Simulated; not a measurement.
Reaction (atomization): `C[C](=S)[ZnH]` → 2 C• + 4 H• + S• + Zn (atom)

Calculated with an electronic-structure code (gas phase, PBE0-D4/def2-TZVP geometries, no zero-point term in ΔE). CCSD(T)/CBS adds triple-zeta CCSD(T) − MP2 to the extrapolated MP2 energy (def2 sets, frozen cores). This one scheme is used for every species, atoms too. For atomizations the MP2-based limit and the directly extrapolated one differ by several kJ/mol either way, and by 10 to 25 for some Ge, Se and Sn compounds, so smaller differences from it don't rank the levels. Functionals use def2-TZVPP. HSE06 is defined as in plane-wave codes. Open shells (•) are unrestricted, without spin–orbit coupling. Spin–orbit coupling would lower the free atoms: a little for C, S. Scalar relativity is left out up to krypton.

CCSD(T)/CBS gives +2579.3 kJ/mol.

Q: Another level gave +2538.1 kJ/mol. Which?
A. HF/def2-TZVPP
B. HSE06/def2-TZVPP
C. SCS-MP2/def2-TZVPP
D. CCSD/def2-TZVPP

A: C. SCS-MP2/def2-TZVPP 2538.1, HF/def2-TZVPP 1828.4, CCSD/def2-TZVPP 2459.7, HSE06 2594.7 kJ/mol.

Largest T1 diagnostic among the species: 0.019.

At CCSD(T), def2-SVP lies −138.1 kJ/mol from the extrapolated value and def2-TZVPP −66.0 kJ/mol: correlation converges slowly with the basis, and small sets miss more of it in the bonded molecule than in its fragments. Leaving LDA and LC-ωPBE aside and taking each functional with its dispersion term where it has one, the values, not all of them listed here, spread over 167.6 kJ/mol, from BHLYP-D4 to PBE-D4. LDA lies +364.0 kJ/mol from PBE without D4, its usual overbinding. From PBE to PBE0 (25 % exact exchange), in def2-TZVPP and without D4, ΔE moves by −48.2 kJ/mol: exact exchange takes away binding that semilocal exchange gives to molecules.

Wall times of runs on species here (8 atoms): LC-wPBE/def2-TZVPP single point, 2.5 s; PBE-D4/def2-TZVPP single point, 2.5 s; PBE0-D4/def2-TZVPP single point, 3.1 s; BHLYP-D4/def2-TZVPP single point, 3.2 s; PBE0-D4/def2-TZVP relaxation, 31 s; PBE0-D4/def2-TZVP vibrational analysis, 1.7 min. They ran on 4 threads of Arm Neoverse V1. The hosts were shared with other jobs. The program was a development build.
